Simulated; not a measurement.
All-electron atom: La2+ in [Xe] 5d1.

All-electron calculation, scalar-relativistic Kohn-Sham, PBEsol, spin-polarised, spherical densities, finite nucleus; open shells are filled with parallel spins first (spin-orbit coupling, left out, can overturn this in heavy ions); Fermi nuclear charge, rms radius 4.855 fm. Program: a radial shooting solver on a logarithmic mesh with Libxc functionals.

Energy parts (hartree):
part                       energy
total                  -8489.0189
kinetic                 8978.0020
electron-nucleus      -20520.9784
Hartree                 3253.4557
exchange-correlation    -199.4982

Orbitals (lengths in bohr, moments of r in powers of bohr):
orbital,occ.,eigenvalue (hartree),<r^2>
1s up,1,-1423.785,0.0008543
1s down,1,-1423.785,0.0008543
2s up,1,-227.0640,0.01363
2s down,1,-227.0628,0.01363
2p up,3,-203.6011,0.01085
2p down,3,-203.6002,0.01085
3s up,1,-48.92721,0.09303
3s down,1,-48.92661,0.09302
3p up,3,-41.43383,0.09304
3p down,3,-41.43317,0.09304
3d up,5,-30.65613,0.07975
3d down,5,-30.65513,0.07975
4s up,1,-10.24724,0.4830
4s down,1,-10.24543,0.4830
4p up,3,-7.80935,0.5463
4p down,3,-7.80771,0.5463
4d up,5,-4.28119,0.6836
4d down,5,-4.27950,0.6833
4f up,0,-0.62799,1.759
4f down,0,-0.62126,1.705
5s up,1,-1.90048,2.716
5s down,1,-1.88704,2.693
5p up,3,-1.29207,3.626
5p down,3,-1.27320,3.586
5d up,1,-0.55092,7.617
5d down,0,-0.52370,7.582
6s up,0,-0.50165,15.50
6s down,0,-0.47545,15.46

The highest occupied level is 5d up at -14.991 eV. The configuration is held as typed, so some empty levels lie below it. The spin density at the nucleus is -1.843 e/bohr^3 (1s -0.002, 2s -0.103, 3s -0.022, 4s 0.156, 5s -1.871). Spin moment in Bohr magnetons: 1.

Run time: the run behind this took 0.25 s of wall time on one thread (processor not recorded).
